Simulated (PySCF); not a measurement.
PBE against PBE0 for molecules with a metal or metalloid centre: HOMO–LUMO gap of the Kohn–Sham levels.

Values in eV, from PySCF. Where two bases are given, the first is that of PBE. PBE0 is a level with its own limits.

| system | basis | PBE | PBE0 | PBE − PBE0 |
|---|---|---|---|---|
| Al(Cl)(Br)(Me) singlet | def2-TZVP | 5.45 | 7.50 | -2.05 |
| Al(F)3(SH2) singlet | def2-TZVP | 6.34 | 8.88 | -2.53 |
| B(Vi)(NH2)2 singlet | def2-TZVP | 4.39 | 6.75 | -2.36 |
| Ga(Br)2(Vi) singlet | def2-TZVP | 4.27 | 6.38 | -2.11 |
| Ge(Br)(NH2)3 singlet | def2-TZVP | 5.24 | 7.57 | -2.33 |
| Ga(Br)(Vi)2 singlet | def2-TZVP | 3.79 | 5.88 | -2.09 |
| Al(F)(I)(Me) singlet | def2-TZVP | 5.05 | 6.95 | -1.90 |
| Si(Cl)2(Me)(SiH3) singlet | def2-TZVP | 5.73 | 7.78 | -2.05 |
| Si(H)(Me)(Vi)(OEt) singlet | def2-SVP | 4.98 | 7.47 | -2.49 |
| Sn(F)2(Et)2 singlet | def2-SVP | 4.09 | 6.12 | -2.03 |
| B(F)(Me)(SiH3) singlet | def2-TZVP | 4.44 | 6.71 | -2.27 |
| Ga(Cl)(Br)(Vi) singlet | def2-TZVP | 4.41 | 6.55 | -2.14 |
| B(OH)(OMe)(NH2) singlet | def2-TZVP | 5.91 | 8.25 | -2.34 |
| Si(OH)2(OEt)(NH2) singlet | def2-TZVP | 6.07 | 8.46 | -2.39 |
| Mg(tBu)(OMe) singlet | def2-SVP | 2.38 | 3.97 | -1.59 |
| Sn(Cl)3(nPr) singlet | def2-TZVP | 4.40 | 6.52 | -2.12 |
| Si(F)(OH)(OSiH3)2 singlet | def2-TZVP | 6.39 | 8.76 | -2.37 |
| N[SiH2]N[SiH](Cl)Cl singlet | def2-TZVP | 5.79 | 8.13 | -2.34 |
| F[Si](F)(F)O[Si](Cl)(Cl)Cl singlet | def2-TZVP | 6.60 | 9.08 | -2.48 |
| C[Si](O)(O)C#C[SiH3] singlet | def2-TZVP | 5.46 | 7.59 | -2.13 |
| F[SiH](F)C[SiH](F)F singlet | def2-TZVP | 7.34 | 9.70 | -2.36 |
| Bi(OMe)(SiH3)2 singlet | def2-TZVP | 3.06 | 5.04 | -1.99 |
| Al(F)(Br)(OH) singlet | def2-TZVP | 5.60 | 7.79 | -2.19 |
| In(H)(Cl)(NH2) singlet | def2-TZVP | 4.16 | 6.23 | -2.07 |

The mean difference from PBE0 is -2.20 eV (median -2.16) and the mean absolute one 2.20 eV (median 2.16); PBE lies above in 0 and below in 24 of 24 cases. It is closest for Mg(tBu)(OMe) singlet (-1.59), Al(F)(I)(Me) singlet (-1.90), Bi(OMe)(SiH3)2 singlet (-1.99) and furthest off for Al(F)3(SH2) singlet (-2.53), Si(H)(Me)(Vi)(OEt) singlet (-2.49), F[Si](F)(F)O[Si](Cl)(Cl)Cl singlet (-2.48).
